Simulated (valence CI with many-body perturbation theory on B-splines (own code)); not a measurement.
Rn LXXIII: electric-dipole lines

Method: relativistic CI+MBPT: four valence electrons over a frozen Dirac-Fock core [Ne], radial functions for each j: 11 s, 11 p, 10 d, 8 f, 5 g, 2 h, with the one-electron correlation potential Σ1 (screened to all orders), the two-electron term Σ2, the three-electron term Σ3, Breit, model QED; selected single and double excitations, second order for the rest, scaled by the run's own slope (own B-spline code, finite nucleus).

No measured spectrum was set against this ion. As an estimate, large intervals hold to a few tenths of a per cent, small ones and those within an open d or f shell to about a per cent. Among the levels kept, up to 590 cm⁻¹ of a level comes from second order outside the variational space, and about a tenth of that is noise between levels of different J, which matters for small intervals.

Lines 201 to 250 of 548 in falling wavelength, among levels below 24847 × 10³ cm⁻¹, chosen from the strongest by gf and those to the six lowest levels. Wavelengths and rates use the calculated energies. Electric multipoles are in the length gauge, E1 and E2 with the static RPA response of the core. Weak lines are less certain than strong ones. Lines between different terms over intervals too small for the method are left out, as are lines whose strength nearly cancels. The highest levels of a list are the least certain.

Levels are named by their leading jj configuration (3d3/2^4 stands for four electrons in 3d with j = 3/2), which in mixed levels can hold well under half, so a name can repeat and another be missing. Letters in brackets count levels of one name in rising energy.

```tsv
λ vac (Å)	Upper	Lower	A (s⁻¹)	S (a.u.) with core polarisation	S without
26.52	(3s 3p1/2 3d5/2^2) J=5	(3s 3p1/2 3p3/2 3d5/2) J=5	3.03e+11	3.07e-02	3.10e-02
26.46	(3s^2 3d5/2^2) J=2	(3s^2 3p3/2 3d5/2) J=2	9.23e+11	4.22e-02	4.26e-02
26.43	(3p1/2^2 3d5/2^2) J=2	(3p1/2^2 3p3/2 3d5/2) J=2	4.09e+11	1.86e-02	1.88e-02
26.42	(3s^2 3d5/2^2) J=4	(3s^2 3p3/2 3d5/2) J=4	3.56e+11	2.92e-02	2.95e-02
26.42	(3s 3p1/2 3p3/2 3d5/2) J=3 [b]	(3s 3p1/2 3p3/2^2) J=2 [a]	1.47e+11	9.35e-03	9.45e-03
26.37	(3s 3p3/2^2 3d5/2) J=3 [c]	(3s 3p3/2^3) J=2	1.02e+12	6.46e-02	6.53e-02
26.35	(3s 3p1/2^2 3d5/2) J=2	(3s 3p1/2^2 3p3/2) J=2	9.56e+10	4.32e-03	4.37e-03
26.30	(3s 3p3/2^2 3d5/2) J=2 [b]	(3s 3p3/2^3) J=2	2.92e+11	1.31e-02	1.33e-02
26.27	(3p1/2^2 3d3/2 3d5/2) J=2	(3p1/2^2 3p3/2 3d3/2) J=2	1.30e+11	5.82e-03	5.88e-03
26.16	(3s 3p1/2 3d5/2^2) J=1 [a]	(3s 3p1/2 3p3/2 3d5/2) J=1 [a]	3.77e+11	9.98e-03	1.01e-02
26.10	(3s 3p1/2 3d5/2^2) J=3 [a]	(3s 3p1/2 3p3/2 3d5/2) J=3 [a]	1.41e+11	8.67e-03	8.76e-03
26.04	(3s 3p1/2 3d5/2^2) J=4 [a]	(3s 3p1/2 3p3/2 3d5/2) J=4 [a]	3.47e+11	2.72e-02	2.75e-02
25.99	(3s 3p1/2 3d3/2 3d5/2) J=3 [b]	(3s 3p1/2 3p3/2 3d3/2) J=3 [a]	1.15e+11	6.96e-03	7.04e-03
25.54	(3s^2 3p3/2^2) J=2	(3s^2 3p1/2 3d3/2) J=2	5.05e+08	2.08e-05	2.11e-05
25.46	(3s 3p1/2 3p3/2 3d5/2) J=3 [c]	(3s 3p1/2 3p3/2^2) J=2 [a]	1.83e+11	1.04e-02	1.06e-02
24.63	(3s^2 3p3/2^2) J=2	(3s 3p1/2^2 3p3/2) J=1	5.77e+09	2.13e-04	2.15e-04
23.48	(3s^2 3p3/2^2) J=0	(3s 3p1/2^2 3p3/2) J=1	4.34e+09	2.77e-05	2.81e-05
23.21	(3s^2 3p3/2^2) J=2	(3s 3p1/2^2 3p3/2) J=2	1.57e+09	4.84e-05	4.89e-05
13.75	(3s 3p3/2^2 3d5/2) J=4 [a]	(3s^2 3p3/2 3d5/2) J=3	1.21e+12	1.39e-02	1.41e-02
13.47	(3s 3p1/2 3p3/2 3d3/2) J=2 [a]	(3s^2 3p1/2 3d3/2) J=2	1.00e+11	6.05e-04	6.13e-04
13.42	(3s 3p3/2^2 3d3/2) J=1 [a]	(3s^2 3p3/2 3d3/2) J=0	9.94e+11	3.56e-03	3.61e-03
13.40	(3s 3p1/2 3p3/2^2) J=2 [a]	(3s^2 3p1/2 3p3/2) J=2	4.29e+10	2.55e-04	2.58e-04
13.40	(3s 3p3/2^2 3d3/2) J=3 [a]	(3s^2 3p3/2 3d3/2) J=2	1.75e+12	1.46e-02	1.48e-02
13.37	(3s 3p1/2 3p3/2 3d5/2) J=2 [a]	(3s^2 3p1/2 3d5/2) J=2	9.14e+11	5.39e-03	5.45e-03
13.34	(3s 3p3/2^2 3d3/2) J=2 [b]	(3s^2 3p3/2 3d3/2) J=1	1.46e+12	8.57e-03	8.67e-03
13.33	(3s 3p1/2 3p3/2 3d3/2) J=1 [a]	(3s^2 3p1/2 3d3/2) J=2	8.20e+10	2.88e-04	2.91e-04
13.26	(3s 3p3/2^2 3d5/2) J=5	(3s^2 3p3/2 3d5/2) J=4	2.28e+12	2.88e-02	2.92e-02
13.25	(3s 3p1/2 3p3/2^2) J=2 [a]	(3s^2 3p1/2 3p3/2) J=1	1.85e+12	1.06e-02	1.08e-02
13.25	(3p1/2 3p3/2^2 3d3/2) J=2 [b]	(3s 3p1/2 3p3/2 3d3/2) J=1 [d]	1.06e+12	6.08e-03	6.15e-03
13.23	(3s 3p1/2 3p3/2 3d3/2) J=3 [a]	(3s^2 3p1/2 3d3/2) J=2	8.12e+10	6.50e-04	6.59e-04
13.21	(3s 3p1/2 3p3/2 3d3/2) J=2 [a]	(3s 3p1/2^2 3p3/2) J=1	4.73e+11	2.69e-03	2.73e-03
13.21	(3p1/2 3p3/2^2 3d3/2) J=1 [a]	(3s 3p1/2 3p3/2 3d3/2) J=1 [c]	2.30e+12	7.87e-03	7.97e-03
13.20	(3s 3p3/2^2 3d5/2) J=4 [a]	(3s^2 3p3/2 3d5/2) J=4	1.69e+12	1.72e-02	1.75e-02
13.20	(3s 3p3/2 3d3/2^2) J=1 [a]	(3s 3p1/2 3p3/2 3d3/2) J=1 [d]	8.17e+11	2.78e-03	2.82e-03
13.15	(3s 3p3/2^2 3d3/2) J=4	(3s^2 3p3/2 3d3/2) J=3	3.94e+12	3.98e-02	4.03e-02
13.14	(3p1/2 3p3/2^2 3d3/2) J=2 [c]	(3s 3p1/2 3p3/2 3d3/2) J=1 [d]	1.40e+12	7.86e-03	7.96e-03
13.13	(3p1/2 3p3/2^2 3d3/2) J=1 [a]	(3s 3p1/2 3p3/2 3d3/2) J=1 [b]	1.34e+12	4.48e-03	4.54e-03
13.12	(3p1/2 3p3/2^2 3d3/2) J=0	(3s 3p1/2 3p3/2 3d3/2) J=1 [c]	6.91e+12	7.71e-03	7.80e-03
13.12	(3s 3p1/2 3p3/2 3d3/2) J=0 [a]	(3s 3p1/2^2 3p3/2) J=1	1.45e+11	1.62e-04	1.64e-04
13.10	(3p1/2 3p3/2^2 3d3/2) J=3 [b]	(3s 3p1/2 3p3/2 3d3/2) J=2 [d]	5.44e+12	4.22e-02	4.28e-02
13.09	(3s 3p3/2^2 3d5/2) J=2 [a]	(3s^2 3p3/2 3d5/2) J=1	7.32e+11	4.05e-03	4.10e-03
13.07	(3s 3p1/2 3p3/2^2) J=3	(3s^2 3p1/2 3p3/2) J=2	1.32e+12	1.02e-02	1.03e-02
13.06	(3p1/2^2 3p3/2^2) J=2	(3s^2 3p1/2 3d3/2) J=2	1.84e+11	1.01e-03	1.02e-03
13.06	(3p1/2 3p3/2^2 3d3/2) J=3 [a]	(3s 3p1/2 3p3/2 3d3/2) J=2 [c]	5.50e+11	4.24e-03	4.29e-03
13.06	(3s 3p1/2 3p3/2 3d5/2) J=3 [b]	(3s^2 3p1/2 3d5/2) J=3	9.56e+11	7.36e-03	7.45e-03
13.05	(3p1/2 3p3/2^2 3d3/2) J=3 [a]	(3s 3p1/2 3p3/2 3d3/2) J=3 [c]	8.42e+11	6.47e-03	6.55e-03
13.00	(3p1/2 3p3/2^2 3d3/2) J=4	(3s 3p1/2 3p3/2 3d3/2) J=3 [c]	3.70e+12	3.61e-02	3.66e-02
13.00	(3p1/2 3p3/2^2 3d3/2) J=2 [a]	(3s 3p1/2 3p3/2 3d3/2) J=2 [b]	2.70e+12	1.47e-02	1.49e-02
13.00	(3s 3p1/2 3p3/2 3d5/2) J=4 [b]	(3s^2 3p1/2 3d5/2) J=3	5.06e+11	4.94e-03	5.00e-03
12.98	(3p1/2^2 3p3/2 3d5/2) J=2	(3s 3p1/2^2 3d5/2) J=2	1.35e+12	7.27e-03	7.36e-03
```

A run of the calculation behind this took 90 s of wall time on one thread of Arm Neoverse V2. The host was shared, so the time is rough.
